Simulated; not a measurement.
CH9BN2Si, SMILES `CN[SiH2]BN`. Total charge 0; spin multiplicity 1. The structure was optimised at the PBE0-D4/def2-TZVP level. It is one conformer, not always the lowest.

```xyz
14

C    -1.726   -1.525   -0.095
N    -0.501   -0.794    0.170
Si    0.226    0.252   -1.014
B     1.559    1.411   -0.043
N     1.429    1.479    1.335
H    -2.445   -0.859   -0.578
H    -2.181   -1.872    0.837
H    -1.592   -2.396   -0.751
H     0.151   -1.340    0.715
H    -0.899    1.050   -1.590
H     0.828   -0.478   -2.179
H     2.435    2.044   -0.562
H     2.021    2.036    1.930
H     0.694    0.992    1.826
```

(1) What is the dipole moment at ωB97M-V/def2-TZVPP? (An estimate is asked.)

(2) And with PBE, r2SCAN, B3LYP? (An estimate is asked.)

(3) Give the Mulliken charges with ωB97M-V, PBE, B3LYP in def2-TZVPP. (An estimate is asked.)

## Answers

(1) The calculation gave: 2.48 D, with components (0.17, -0.50, 2.42) D in this frame, pointing from negative to positive charge.

(2) Computed: PBE 2.57 D, r2SCAN 2.53 D, B3LYP 2.44 D.

(3) The calculation gave: 
```tsv
atom	ωB97M-V	PBE	B3LYP
C1	-0.25	-0.19	-0.19
N2	-0.35	-0.30	-0.35
Si3	0.21	0.19	0.26
B4	-0.06	-0.01	0.01
N5	-0.20	-0.22	-0.23
H6	0.11	0.09	0.09
H7	0.11	0.08	0.09
H8	0.11	0.09	0.09
H9	0.09	0.12	0.11
H10	-0.05	-0.08	-0.10
H11	-0.07	-0.10	-0.11
H12	0.06	0.00	0.02
H13	0.14	0.18	0.16
H14	0.14	0.16	0.16
```

B3LYP here is the variant with VWN-RPA as its local correlation; programs differ in this.

Wall-clock times of runs on this molecule (14 atoms): PBE0-D4/def2-TZVPP single point, 2.4 s; B97M-V/def2-TZVPP single point, 5.5 s; wB97M-V/def2-TZVPP single point, 8 s; PBE0-D4/def2-TZVP relaxation, 24 s; PBE0-D4/def2-TZVP vibrational analysis, 2.5 min. They ran on 4 threads of Intel Xeon Platinum 8488C. The hosts were shared with other jobs. The program was a development build.
